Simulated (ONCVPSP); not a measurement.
**PBE ONCV dataset for Os, fully relativistic all-electron reference.**

| Item | Value |
| --- | --- |
| Element | Os |
| Generator | ONCVPSP 4.0.1 |
| Type | optimised norm-conserving Vanderbilt (ONCV) |
| Functional | PBE |
| Relativity | fully relativistic |
| Frozen core | [Kr] 4d10 |
| Valence charge | 30 |
| Reference configuration | 4f14 5s2 5p6 5d6 6s1 (charge +1) |
| Partial waves | 5s+6s: rc 1.45 bohr, ncon 3, nbas 7, qcut 8.3 1/bohr, 2 projectors; 5p: rc 1.65 bohr, ncon 3, nbas 7, qcut 7.4 1/bohr, 2 projectors, debl 2.2 Ha; 5d: rc 2.30 bohr, ncon 4, nbas 9, qcut 8.3 1/bohr, 3 projectors, debl 0.5 Ha; 4f: rc 0.85 bohr, ncon 4, nbas 9, qcut 19.8 1/bohr, local |
| Local potential | the f channel |
| Core correction | none |

Open shells are filled in proportion to 2j + 1.

In the d channel the program set the typed energies aside and used -0.504, 0.250, 0.750 Ha (j = l + 1/2; the other j can differ).

All-electron outer shells of the reference configuration (PBE, scalar-relativistic, ld1.x):

| shell | level (eV) | outermost node (bohr) | outermost maximum (bohr) |
| --- | --- | --- | --- |
| 4d | -280.89 | 0.21 | 0.44 |
| 5s | -99.60 | 0.51 | 0.91 |
| 4f | -60.01 | – | 0.40 |
| 5p | -58.92 | 0.55 | 1.03 |
| 5d | -14.14 | 0.60 | 1.36 |
| 6s | -13.14 | 1.20 | 2.39 |

What the tests gave:

| Property | Result |
| --- | --- |
| Cutoffs needed | 175 Ha and 190 Ha (the cutoffs (Ha) at which the residual kinetic energy of the hardest occupied pseudo-wave falls to 1 and 0.1 mHa per electron) |
| Ghost test | ghosts flagged at negative energy: s at -1082.3 eV, p3/2 at -421.9 eV, p1/2 at -340.4 eV; GHOST(+) flagged for d5/2 at 77.2 eV, d3/2 at 112.2 eV; a true bound ghost makes a file unfit for plane-wave use |
| Largest excitation error | -5.0 meV (all-electron minus pseudo) for 4f14 5s2 5p6 5d5 6s2, out of 4 test configurations |

Note: ghosts flagged at negative energy: s at -1082.3 eV, p3/2 at -421.9 eV, p1/2 at -340.4 eV; GHOST(+) flagged for d5/2 at 77.2 eV, d3/2 at 112.2 eV. A true bound ghost makes a file unfit for plane-wave use. The potential misses its own reference levels by up to 1.6 eV, so it is not fit for use.

Generation and tests took about 8.4 s on one core of a shared server CPU.
